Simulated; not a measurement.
Reactions of ClFGeH$_{5}$NSi (`F[SiH](Cl)[NH][GeH3]`).

Isolated molecules relaxed with PBE0-D4/def2-TZVP; ΔE leaves out vibrations. CCSD(T)/CBS adds triple-zeta CCSD(T) − MP2 to the extrapolated MP2 energy (def2 sets, frozen cores). This one scheme is used for every species, atoms too. Functionals use def2-TZVPP. Open shells (•) are unrestricted, without spin–orbit coupling. Spin–orbit coupling would lower the free atoms: a little for Cl, F, Si; clearly for Ge. Elements past krypton have def2 core potentials. For Ge, I outer-core shells are correlated without core-valence functions, so the limit isn't a true one: a few kJ/mol of doubt a bond, and 10 to 20 or more in all where bonds break to atoms. Scalar relativity is left out up to krypton. Each species was taken in one conformer, which may not be the lowest.

| reaction | ωB97X-V (kJ/mol) | r2SCAN-D4 (kJ/mol) | CCSD(T)/CBS(def2) (kJ/mol) |
| --- | --- | --- | --- |
| `F[SiH](Cl)[NH][GeH3]` → `N[SiH](Cl)[GeH2][F]` | 97 | 94 | 105 |
| `F[SiH](Cl)[NH][GeH3]` + H₂ → `Cl[SiH2][NH][GeH3]` + H–F | 134 | 140 | 131 |
| `F[SiH](Cl)[NH][GeH3]` + `C[NH][GeH2][Cl]` → `F[SiH](Cl)[NH][GeH2][Cl]` + `C[NH][GeH3]` | 11 | 12 | 11 |
| `F[SiH](Cl)[NH][GeH3]` → `[GeH3]`• + `[NH][SiH](F)Cl`• | 418 | 388 | 427 |
| `F[SiH](Cl)[NH][GeH3]` + `[NH2][GeH2][Cl]` → `F[SiH](Cl)[NH][GeH2][Cl]` + `[NH2][GeH3]` | 9 | 10 | 9 |
| `F[SiH](Cl)[NH][GeH3]` + `F[SiH2]C[SiH2]Cl` → `F[SiH](F)[NH][GeH3]` + `Cl[SiH2]C[SiH2]Cl` | -12 | -13 | -14 |
| `F[SiH](Cl)[NH][GeH3]` → Cl• + F• + Ge• + 5 H• + N• + Si• | 3315 | 3283 | 3307 |
| `F[SiH](Cl)[NH][GeH3]` + `C=[CH][GeH3]` → `F[SiH](Cl)[GeH3]` + `C=C[NH][GeH3]` | 96 | 88 | 107 |
| `F[SiH](Cl)[NH][GeH3]` + `CC[SiH2][SiH3]` → `F[SiH](Cl)[SiH2][SiH3]` + `CC[NH][GeH3]` | 145 | 145 | 150 |
| `F[SiH](Cl)[NH][GeH3]` + HI → `F[SiH](Cl)I` + `[NH2][GeH3]` | 10 | 4 | 7 |

Largest T1 diagnostic: 0.012, for `F[SiH](Cl)[SiH2][SiH3]`.

Wall-clock times of runs on species here (2 to 14 atoms): PBE0-D4/def2-TZVPP single point (23 runs), 0.05 to 13 s each on 2 to 4 threads, plus one NVIDIA H100 GPU for one of the runs; PBE0-D4/def2-TZVP vibrational analysis (18 runs), 0.15 s to 3.1 min each on 2 to 4 threads, plus one NVIDIA H100 GPU for 2 of the runs. They ran on various AMD EPYC, Arm Neoverse and Intel Xeon processors (where recorded). Some hosts and some GPUs were shared, and the program was a development build.
